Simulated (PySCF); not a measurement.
Al(OH)3(SH2) (AlH5O3S), SMILES S.[OH][Al]([OH])[OH] (of its parts, which are bonded in the computed structure), neutral, multiplicity 1.

Coordinates come from a B3LYP-D3(BJ)/def2-SVP optimisation. The structure was generated by enumeration; whether it is a known compound was not checked. The values are those of a single conformer.

Two levels are set side by side: PBE/def2-TZVP (PySCF) and CAM-B3LYP/def2-TZVP (PySCF). Same geometry, gas phase. Differences are taken from unrounded values.

```json
[
 {"quantity": "orbital gap (eV)", "CAM-B3LYP": "10.54"},
 {"quantity": "highest occupied level (eV)", "CAM-B3LYP": "-9.61"},
 {"quantity": "lowest empty level (eV)", "CAM-B3LYP": "0.93"},
 {"quantity": "dipole moment (D)", "CAM-B3LYP": "1.40"},
 {"quantity": "mean polarisability (bohr³)", "CAM-B3LYP": "52.5"}
]
```

Question: What does PBE give, and how far is it from CAM-B3LYP? (Estimate from the structure and the level; the computed values follow.)

Answer: 
```json
[
 {"quantity": "orbital gap (eV)", "PBE": "5.29", "PBE minus CAM-B3LYP": "-5.25"},
 {"quantity": "highest occupied level (eV)", "PBE": "-6.48", "PBE minus CAM-B3LYP": "3.13"},
 {"quantity": "lowest empty level (eV)", "PBE": "-1.19", "PBE minus CAM-B3LYP": "-2.12"},
 {"quantity": "dipole moment (D)", "PBE": "1.44", "PBE minus CAM-B3LYP": "0.05"},
 {"quantity": "mean polarisability (bohr³)", "PBE": "56.6", "PBE minus CAM-B3LYP": "4.1"}
]
```

PBE's occupied levels lie high since its potential decays too fast outside the molecule; exact exchange lowers them and widens the gap. PBE's more diffuse valence density responds more strongly to a field. Differences between two approximate levels are no errors against the true value.

Rough cost on one machine, each run with all the roots and properties that it gave: CAM-B3LYP against PBE within a factor of 2.
